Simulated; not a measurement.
Input:

Input:
```yaml
crystal:
  periodic: [false, false, false]
  atoms:
    - {symbol: Sc, position_ang: [0.00000000, 0.00000000, 0.00000000]}
basis:
  gaussian:
    orbitals: def2-TZVPD
hamiltonian:
  xc: {name: SVWN5}
magnetization: {spin_polarized: true, initial_magnetization: 1}
scf: {lower_state_search: full}
```

Q: Predict the final energy.

A: -758.65781 Eh (SVWN5/def2-TZVPD). The basis has 48 functions.

The determinant is spin-contaminated: <S^2> is 0.97 against 0.75 for a pure state.
